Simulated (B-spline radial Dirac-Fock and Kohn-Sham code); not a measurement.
# At⁷⁺: scattering cross sections and density moments

System: the At⁷⁺ ion in the configuration [Xe] 4f14 5d10, inside a Watson sphere of charge -7 and radius 2.4 Å (a model of the Madelung potential; inside it an electron's potential energy is raised by 42.0 eV).

Input of the calculation (task.json; shells as n, l, electrons):

```json
{"items": [{
  "Z": 85,
  "q": 7,
  "cfg": [[1, 0, 2], [2, 0, 2], [2, 1, 6], [3, 0, 2], [3, 1, 6], [3, 2, 10], [4, 0, 2], [4, 1, 6], [4, 2, 10], [4, 3, 14], [5, 0, 2], [5, 1, 6], [5, 2, 10]],
  "A": 210,
  "rrms": 5.5391,
  "watson": [-7, 2.4],
  "do": ["scatter"],
  "s": [0.0, 0.08, 0.09, 0.12, 0.14, 0.18, 0.22, 0.27, 0.33, 0.4, 0.49, 0.6, 0.74, 0.91, 1.12, 1.37, 1.69, 2.07, 2.54, 3.13, 3.84, 4.71, 5.79],
  "pz": [0, 0.1, 0.14, 0.19, 0.25, 0.35, 0.48, 0.65, 0.89, 1.2, 1.7, 2.3, 3.1, 4.2, 5.8, 7.9, 11.0, 15.0, 20.0, 27.0, 37.0],
  "hv_scatter": [2000, 10000, 17479.3, 30000, 50000, 100000, 200000, 1000000]
}]}
```

Run with: `python xray_run.py task.json out`

The computed values come from a radial finite-basis atomic code: Dirac-Fock orbitals of the configuration average with a finite nucleus.

```
Sum of ⟨r⟩                          : 34.03 bohr
Sum of ⟨r²⟩                         : 26.63 bohr²
Sum of ⟨1/r⟩                        : 682.23 per bohr
Langevin diamagnetic susceptibility : -21.1 × 10⁻⁶ cm³/mol
Lamb shielding (α²/3)Σ⟨1/r⟩         : 12110 ppm
```

Coherent scattering is the Thomson cross section weighted by f₀², without anomalous dispersion; incoherent scattering is Klein-Nishina weighted by S. The Lamb formula is the non-relativistic shielding expression. Electron correlation is left out.

```
hν (keV)  coherent (b)  incoherent (b)  incoherent per electron (b)
       2          3802           1.376                       0.0176
      10          1825           12.00                        0.154
 17.4793          1030           18.63                        0.239
      30         514.5           25.01                        0.321
      50         246.6           29.72                        0.381
     100         80.38           31.76                        0.407
     200         23.76           29.06                        0.373
    1000         1.144           16.28                        0.209
```

Incoherent scattering overtakes coherent scattering between 100 and 200 keV.
